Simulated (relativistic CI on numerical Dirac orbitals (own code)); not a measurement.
## One change at a time: Og⁺

Base calculation: Dirac-Coulomb-Breit CI, orbitals from a KLI potential per configuration, a model potential for QED, valence Slater integrals scaled by 0.85, P86 correlation energy added to each configuration.

CI space (outside the closed core [Rn] 5f14 6d10): 7s2 7p5, 7s2 7p4 7d, 7s2 7p4 8s, 7s 7p6, 7s2 7p4 8p, 7s2 7p4 9s, 7s2 7p4 8d, 7s2 7p4 9p, 7s2 7p4 7f, 7s2 7p4 6f, 7s2 7p4 9d, 7s2 7p4 5g, 7s2 7p4 8f, 7s2 7p4 9f, 7s2 7p3 7d2, 7s2 7p2 7d3, 7s2 7p2 7d2 8s, 7s2 7p2 7d2 8p, 7s2 7p2 7d2 9s, 7s2 7p2 7d2 8d. Double excitations out of closed p, d and f shells are left out; levels of such configurations are missing from the list, as are those of other unlisted configurations, and high levels can miss mixing partners. These lack a partner that the ground configuration has and come out too high: 7s2 7p4 9p, 7s2 7p4 7f, 7s2 7p4 6f, 7s2 7p4 9d, 7s2 7p4 5g.

Variants: (1) Slater integrals left unscaled; (2) valence Slater integrals scaled by 0.75; (3) configuration mixing switched off; (4) QED terms removed. Shifts of the energy above 7s2 7p5 2P°_3/2, in cm⁻¹, for the lowest level and the first level of each name with at least 55 % of one term (blank where a level changes its place among those of its configuration and J or its character, or is not in the variant):

```tsv
Level	Base	Δ(1)	Δ(2)	Δ(3)	Δ(4)
7s2 7p5 2P°_3/2	0.0	0.0	0.0	0.0	0.0
7s2 7p4 8s 4P_5/2	49042.6	-268.5	+196.4	-971.1	-114.6
7s2 7p4 8s 2S_1/2	61024.2	+1433.2	-1029.3	+201.2	-105.0
7s2 7p4 7d 2P_1/2	72267.1	-287.3	+217.5	-1219.0	+10.3
7s2 7p4 7d 4F_9/2	72906.8	-228.8	+181.4	-1339.9	+8.3
7s2 7p4 8p 2P°_1/2	80061.8	+252.7	-259.3	-907.5	-22.0
7s2 7p4 8p 4D°_7/2	81367.5	+99.3	-37.7	-1358.9	-18.8
7s2 7p5 2P°_1/2	88386.1	-280.2	+257.1	+1134.1	+80.0
7s2 7p4 9s 4P_5/2	92701.9	+136.7	-55.2	-1390.4	-44.8
7s2 7p4 6f 4G°_11/2	100441.2	+307.1	-160.7	-1774.7	-0.1
7s2 7p4 8d 2P_1/2	100525.5	+82.3	-31.4	-1354.9	-5.5
7s2 7p4 8d 4F_9/2	100897.3	+38.1	+3.8	-1387.9	-6.6
7s2 7p4 6f 2D°_3/2	100962.5	+360.4	-198.7	-2001.3	-1.9
7s2 7p4 8d 2F_7/2	101285.6	+227.3	-116.4	-1504.3	-5.4
7s2 7p4 6f 4D°_1/2	102020.1	+558.3	-317.4	-2137.9	+2.3
7s2 7p4 9p 4D°_7/2	104641.3	+458.0	-250.3	-2250.6	-17.0
7s2 7p4 8d 2D_3/2	111036.6	+1564.5	-1118.1	-436.8	-5.1
7s2 7p4 7f 4G°_11/2	111647.7	+371.5	-197.1	-2204.9	+3.2
7s2 7p4 7f 2D°_3/2	111982.4	+354.9	-196.2	-2185.9	+3.7
```

Correlation outside the listed configurations is missing or only estimated: errors of thousands of cm⁻¹ between configurations and terms are usual at this charge. Rates and lifetimes follow the computed energies and can be off by large factors. The fine structure of a lone outer electron comes out too small, for d and f at times inverted, and misplaced configurations move strength between like terms.

Ionisation energy from the two ground configurations alone: base 16.18 eV; Slater integrals left unscaled 16.15 eV; valence Slater integrals scaled by 0.75 16.21 eV.

LS names give the leading component of a level, which can be under half, so a name can repeat, a term be missing and a line seem to break the LS rules.

Time and hardware: 5 timed runs behind this took 3.5 to 3.7 s of wall time each (median 3.7 s), on one thread of Intel Xeon 6975P-C (Granite Rapids). The hosts were shared with other jobs.
